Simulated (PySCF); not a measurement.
Several orderings of computed values.

All species are isolated and taken at one optimised geometry, non-relativistic unless stated; the electronic structure was computed with PySCF and density fitting.

The conformers computed, where there is a choice (atom-mapped SMILES and torsion angles):
- `[CH2:1]=[CH:2]/[CH:3]=[CH:4]\[O:5][CH2:6][CH3:7]`: C1–C2–C3–C4 180°, C3–C4–O5–C6 175°, C4–O5–C6–C7 173°
- `[CH3:1][C:2]([CH3:3])=[C:4]=[P:5][CH2:6][OH:7]`: C4–P5–C6–O7 -32°, H–O7–C6–P5 50°
- `[CH2:1]=[CH:2][C:3](=[O:4])[CH:5]([CH3:6])[CH3:7]`: C1–C2–C3–O4 2°, C2–C3–C5–C6 -78°
- `[CH3:1][CH2:2][CH2:3][PH:4](=[O:5])[CH2:6][CH2:7][CH3:8]`: C1–C2–C3–P4 62°, C2–C3–P4–O5 171°, C3–P4–C6–C7 166°, P4–C6–C7–C8 65°
- `[CH2:1]=[CH:2][C:3](=[CH2:4])/[CH:5]=[CH:6]/[C:7]([NH2:8])=[O:9]`: C1–C2–C3–C4 149°, C2–C3–C5–C6 -27°, C5–C6–C7–N8 179°, H–N8–C7–C6 180°, H–N8–C7–C6 -1°
- `[CH3:1][O:2][CH2:3][c:4]1[cH:5][cH:6][n:7][cH:8][cH:9]1`: C1–O2–C3–C4 -179°, O2–C3–C4–C5 0°
- `[CH2:1]=[P:2]([CH3:3])([CH3:4])[CH2:5][CH2:6][O:7][CH3:8]`: C1–P2–C5–C6 38°, P2–C5–C6–O7 64°, C5–C6–O7–C8 -166°
- `[O:1]=[C:2]([Cl:3])[C:4]([F:5])([F:6])[C:7]([F:8])([F:9])[C:10]([F:11])([F:12])[F:13]`: O1–C2–C4–F5 -24°, C2–C4–C7–F8 63°, C4–C7–C10–F11 -52°
- `[CH2:1]=[C:2]([O:3][CH3:4])[C+:5]([CH3:6])[CH2:7][CH3:8]`: C1–C2–O3–C4 -1°, C1–C2–C5–C6 5°, C2–C5–C7–C8 179°
- `[CH2:1]=[C:2]([CH3:3])[CH+:4][CH2:5][O:6][CH2:7][CH3:8]`: C1–C2–C4–C5 178°, C2–C4–C5–O6 -7°, C4–C5–O6–C7 180°, C5–O6–C7–C8 -77°
- `[SiH3:1][CH2:2][O:3][CH2:4][c:5]1[n:6][cH:7][cH:8][o:9]1`: Si1–C2–O3–C4 175°, C2–O3–C4–C5 -72°, O3–C4–C5–N6 76°
- `[CH3:1][CH2:2][CH2:3][P@@:4]([CH3:5])(=[O:6])[CH2:7][OH:8]`: C1–C2–C3–P4 -172°, C2–C3–P4–C5 -76°, C3–P4–C7–O8 -75°, H–O8–C7–P4 -44°

The conformers of `[H]/N=C/C[C@H]1OCC(=O)[SiH2]1` aren't listed.

Question: Rank by smallest rotational constant, highest first (GFN2-xTB).
A. `C=CC(=C)/C=C/C(N)=O`
B. `COCc1ccncc1`
C. `CCC[PH](=O)CCC`
D. `C=C/C=C\OCC`
E. `CC(C)=C=PCO`
F. `O=C(C(C)C)C=C`

Answer: F (1.483 GHz), E (1.115 GHz), D (0.970 GHz), C (0.844 GHz), B (0.778 GHz), A (0.718 GHz).

Question: Rank by HOMO energy, highest first (PBE0/pcSseg-1 at GFN2-xTB geometries).
A. `C=C(C)[CH+]COCC`
B. `C=P(C)(C)CCOC`
C. `C=CC(=O)C(C)C`
D. `C=C(OC)[C+](C)CC`
E. `C(C(F)(F)C(F)(F)F)(F)(F)C(Cl)=O`

Answer: B (-5.07 eV), C (-7.23 eV), E (-9.63 eV), A (-11.94 eV), D (-12.11 eV).

Question: Give the two extremes of that set in hartree.

Answer: `C=C(OC)[C+](C)CC`: -0.445 Eh; `C=P(C)(C)CCOC`: -0.186 Eh.

Question: Rank by dipole moment, lowest first (PBE0/pcSseg-1 at GFN2-xTB geometries).
A. `C=CC(=O)C(C)C`
B. `CCC[PH](=O)CCC`
C. `C(C)(=C=PCO)C`
D. `FC(C(C(F)(C(=O)Cl)F)(F)F)(F)F`
E. `C=P(C)(C)CCOC`
F. `CCC[P@@](C)(=O)CO`
G. `[SiH3]COCc1ncco1`

Answer: D (0.91 D), G (1.69 D), E (2.17 D), C (2.36 D), A (2.66 D), F (3.67 D), B (4.07 D).

Question: By how much do the two ends of that ranking differ?

Answer: By 3.16 D, between `CCC[PH](=O)CCC` and `O=C(Cl)C(F)(F)C(F)(F)C(F)(F)F`.

Question: Rank by HOMO–LUMO gap, highest first (PBE0/pcSseg-1 at GFN2-xTB geometries).
A. `CCC[P@@](C)(=O)CO`
B. `C=C(OC)[C+](C)CC`
C. `C=P(C)(C)CCOC`
D. `COCc1ccncc1`
E. `N(/[H])=C\C[C@@H]1[SiH2]C(=O)CO1`
F. `CCC[PH](=O)CCC`

Answer: F (8.42 eV), A (8.29 eV), D (6.62 eV), C (6.17 eV), E (4.26 eV), B (3.76 eV).

Time and hardware: 13 timed runs behind this (PBE0/pcSseg-1 NMR shielding; inputs of 13 to 23 atoms) needed 20 s to 1.9 min of wall time each (median 42 s), on one thread of various AMD EPYC and Arm Neoverse processors (where recorded). Some hosts were shared with other jobs, which can slow a run.
